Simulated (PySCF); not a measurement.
Fine-structure interval of Mt(92+) by level of theory

Mt(92+) [Ne] 3s2 3p5 [3p1/2^2 3p3/2^3, M_J = 3/2] → Mt(92+) [Ne] 3s2 3p5 [3p1/2^1 3p3/2^4, M_J = 1/2], as a difference of total energies. Calculation: PySCF 2.14, in an even-tempered Gaussian basis (17 s from 44 bohr⁻², ratio 2.4; 15 p from 57 bohr⁻², ratio 2.4; 4 d from 190 bohr⁻², ratio 2.6; 4 f from 290 bohr⁻², ratio 2.6); the two-component X2C-1e Hamiltonian. Correlated levels: 1s2 frozen; the 44 highest virtual spinors dropped. "Screened" scales the spin-orbit matrix elements by Boettger's factors to mimic the two-electron term; Breit and QED terms are absent.

```csv
method,fine-structure interval (cm⁻¹)
GHF (screened spin-orbit),20459000
GMP2 (screened spin-orbit),20457000
GHF (bare spin-orbit),20982000
```
